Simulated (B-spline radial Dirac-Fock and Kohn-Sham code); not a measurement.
## Auger decay of the 4f5/2 hole in Th⁴⁺

System: the Th⁴⁺ ion, [Xe] 4f14 5d10 6s2 6p6.

The run's input, task.json:

```json
{"items": [{
  "Z": 90,
  "q": 4,
  "cfg": [[1, 0, 2], [2, 0, 2], [2, 1, 6], [3, 0, 2], [3, 1, 6], [3, 2, 10], [4, 0, 2], [4, 1, 6], [4, 2, 10], [4, 3, 14], [5, 0, 2], [5, 1, 6], [5, 2, 10], [6, 0, 2], [6, 1, 6]],
  "A": 232,
  "rrms": 5.7848,
  "do": ["binding", "quiet", "decay"],
  "holes": ["K", "L1", "L2", "L3", "M1", "M2", "M3", "M4", "M5", "N1", "N2", "N3", "N4", "N5", "N6", "N7"]
}]}
```

Run with: `python xray_run.py task.json out`

These are calculated numbers from a B-spline atomic structure program; the model is a relativistic independent-particle model: LDA orbitals of the hole state, radiative multipoles to third order, Auger rates from the Coulomb interaction with a continuum orbital, Dirac-Fock energies. Kinetic energies are configuration averages from the vacuum level; the two-hole energies are estimated from single-hole states.

| transition | kinetic energy (eV) | width (meV) | share (%) |
| --- | --- | --- | --- |
| N6-O3O5 | 5.36 | 15.6 | 16.9 |
| N6-O2P1 | 6.00 | 6.12 | 6.7 |
| N6-O2P2 | 28.15 | 3.40 | 3.7 |
| N6-O2P3 | 37.69 | 6.70 | 7.3 |
| N6-O3P1 | 52.47 | 3.09 | 3.4 |
| N6-O3P2 | 74.21 | 2.40 | 2.6 |
| N6-O3P3 | 84.21 | 1.74 | 1.9 |
| N6-O4O4 | 93.18 | 12.1 | 13.1 |
| N6-O4O5 | 100.00 | 18.6 | 20.3 |
| N6-O5O5 | 107.3 | 2.96 | 3.2 |
| N6-O4P1 | 147.9 | 1.39 | 1.5 |
| N6-O5P1 | 154.9 | 0.712 | 0.8 |
| N6-O4P2 | 169.9 | 5.54 | 6.0 |
| N6-O5P2 | 176.6 | 4.28 | 4.7 |
| N6-O4P3 | 179.5 | 4.13 | 4.5 |
| N6-O5P3 | 186.5 | 2.14 | 2.3 |
| N6-P1P2 | 222.9 | 0.307 | 0.3 |

Channels within a few eV of threshold rest on estimated energies and may be closed in reality. The listed channels hold 99 % of the non-radiative rate. Summed by principal shells, of 0.0918 eV in all: NOO 53.6 %, NOP 45.3 %, NPP 1.1 %.
